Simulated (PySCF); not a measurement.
# Spin-orbit coupling and the fourth ionisation energy along the 6p block

Two-component X2C-1e calculated with PySCF 2.14: MP2 on generalised Hartree-Fock spinors (GMP2), with spin-orbit coupling off and on (screened by Boettger's factors); no Breit or QED terms. Values in eV; the references (NIST) lie between the lowest levels. Elements whose determinants are no pure J levels are left out.

```
                                    element                                   configurations  spin-free  with spin-orbit   shift       reference
Tl (x2c-QZVPPall-2c, [Kr] 4d10 4f14 frozen)                   [Xe] 4f14 5d10 → [Xe] 4f14 5d9     51.481           50.490  -0.991    51.14 ± 0.04
Pb (x2c-QZVPPall-2c, [Kr] 4d10 4f14 frozen)              [Xe] 4f14 5d10 6s1 → [Xe] 4f14 5d10     42.332           42.357   0.026          42.333
Bi (x2c-QZVPPall-2c, [Kr] 4d10 4f14 frozen)          [Xe] 4f14 5d10 6s2 → [Xe] 4f14 5d10 6s1     44.866           44.898   0.032    45.37 ± 0.06
Po (x2c-QZVPPall-2c, [Kr] 4d10 4f14 frozen)      [Xe] 4f14 5d10 6s2 6p1 → [Xe] 4f14 5d10 6s2     34.753           37.280   2.527    36 ± 1.7 (t)
At (x2c-TZVPPall-2c, [Kr] 4d10 4f14 frozen)  [Xe] 4f14 5d10 6s2 6p2 → [Xe] 4f14 5d10 6s2 6p1     37.773           39.416   1.643       39.65 (s)
Rn (x2c-QZVPPall-2c, [Kr] 4d10 4f14 frozen)  [Xe] 4f14 5d10 6s2 6p3 → [Xe] 4f14 5d10 6s2 6p2     40.926           38.142  -2.784  36.9 ± 1.7 (t)
```

The largest shift is at Rn, -2.784 eV, where spin-orbit coupling lowers the species with fewer electrons by more than the one with more (starting occupations 6p1/2^2 6p3/2^1 and 6p1/2^2).

What remains against the references is mostly the basis and correlation beyond MP2. References marked (s) are semi-empirical, (t) theoretical.
